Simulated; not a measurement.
Geometry (Å), basis def2-TZVPD:
```xyz
3

K      0.00000     0.00000    -0.74846
O      0.00000     0.00000     1.47371
H      0.00000     0.00000     2.43106
```

Output of a run of the program:

```
Functional definition: PBE-QIDH
integrals: 0.04 GiB planned
664 factors; integrals over basis functions are off by at most 1.3e-3 eV
mean field: 0.23 GiB planned
mean field evaluation 1: about -18369.4016 eV, gradient 5.7e1 eV
mean field evaluation 2: about -18369.4029 eV, gradient 5.7e1 eV
mean field evaluation 4: about -18375.2707 eV, gradient 4.9e0 eV
mean field evaluation 8: about -18375.3263 eV, gradient 1.4e-1 eV
mean field evaluation 16: about -18375.3264 eV, gradient 8.7e-6 eV
mean field evaluation 32: about -18299.0256 eV, gradient 7.5e1 eV
mean field -18375.32636539 eV, -675.2807886845 hartree, gradient 8.7e-6 eV, S^2 0.000000; 1 other end points of the search recorded, 0 dependent functions left out
10 core orbitals not correlated, not the lowest: weight in the atoms' cores, before any rotation towards them, 0.930 or more for the frozen orbitals, at most 0.061 for the correlated occupied ones
reference -18375.32637848 eV, -675.2807891656 hartree; 4, 4 occupied and 71, 71 virtual orbitals, 664 factors
second order -8.28400992 eV of doubles, -0.00000000 eV of singles
Total energy: -18378.08771512 eV, -675.3822664154 hartree
```

### Question
Write an input that produces this run.

### Answer
This is not unique; one that fits is 
Input:
```yaml
crystal:
  periodic: [false, false, false]
  atoms:
    - {symbol: K, position_ang: [-0.00000000, -0.00000000, -0.74845923]}
    - {symbol: O, position_ang: [0.00000000, 0.00000000, 1.47370794]}
    - {symbol: H, position_ang: [0.00000000, 0.00000000, 2.43106183]}
basis:
  gaussian:
    orbitals: def2-TZVPD
hamiltonian:
  xc: {name: PBE-QIDH}
magnetization: {spin_polarized: false}
correlation: {electrons: outside_noble_gas}
```
